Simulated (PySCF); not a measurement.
Input for PySCF:
```python
from pyscf import gto, scf, cc

mol = gto.Mole()
mol.atom = '''
    S    -0.000000   -0.000000   -0.078636
    H     0.000000    0.000000    1.258176
'''
mol.basis = 'pcseg-1'
mol.charge = -1
mol.spin = 0
mol.verbose = 4
mol.build()

mf = scf.RHF(mol)
mf.kernel()

mycc = cc.CCSD(mf)
mycc.direct = True
mycc.kernel()
et = mycc.ccsd_t()
print('E(CCSD(T)) = %.10f' % (mycc.e_tot + et))
mf.analyze()
```

Problem. Give the T1 diagnostic at the level PySCF with CCSD(T)/pcseg-1.

Solution. 0.004

Problem. Estimate the number of basis functions that CCSD(T)/pcseg-1 returns for this input.

Solution. 23

Problem. What SCF-reference HOMO-LUMO gap does CCSD(T)/pcseg-1 give?

Solution. 12.45 eV. The LUMO of this anion is unbound, and pcseg-1 has no diffuse functions, so the gap mostly reflects the small basis; diffuse functions would lower it strongly.

Problem. Estimate the coupled-cluster correlation energy (without the perturbative part) that CCSD(T)/pcseg-1 returns for this input.

Solution. -0.1540 Eh
